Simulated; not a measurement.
[closo-2-CB4 (H on C)]- (CH₅B₄⁻), relaxed as a singlet with RKS B3LYP-D4/def2-SVPD, starting from the GFN2-xTB geometry. Force threshold 0.02 eV/Å.

Another isomer (singlet) lies 1.01 eV lower at PBE0-D4/def2-TZVPD; other spin states weren't run for this one.

Start:

```xyz
10

B    -0.655    0.133   -0.868
B    -0.654    0.887    0.583
B     0.533   -0.956   -0.597
B    -0.355   -0.713    0.754
C     0.754    0.431    0.086
H     1.700    0.970    0.193
H    -1.170    0.462   -1.896
H    -0.978    1.890    1.164
H     1.329   -1.688   -1.127
H    -0.504   -1.417    1.708
```

```csv
step,energy (eV),largest force component (eV/Å),SCF passes
1,-3821.3296,1.468,17
2,-3821.4227,0.521,20
3,-3821.4341,0.050,20
4,-3821.4344,0.015,21
```

Force components are those of the run's own axes.

End:

```xyz
10

B    -0.647    0.130   -0.854
B    -0.625    0.939    0.605
B     0.595   -0.956   -0.608
B    -0.352   -0.702    0.741
C     0.752    0.430    0.085
H     1.699    0.970    0.192
H    -1.211    0.423   -1.876
H    -1.002    1.919    1.186
H     1.345   -1.723   -1.147
H    -0.555   -1.430    1.677
```

By distances, no bond broke or formed. The bond that changes most is B1–B3, from 1.63 to 1.67 Å (atoms count from 1).

No frequencies were taken in this run, so the end may be a saddle point.

Run time 9.5 s (2 threads of Intel Xeon Platinum 8259CL on a shared host).
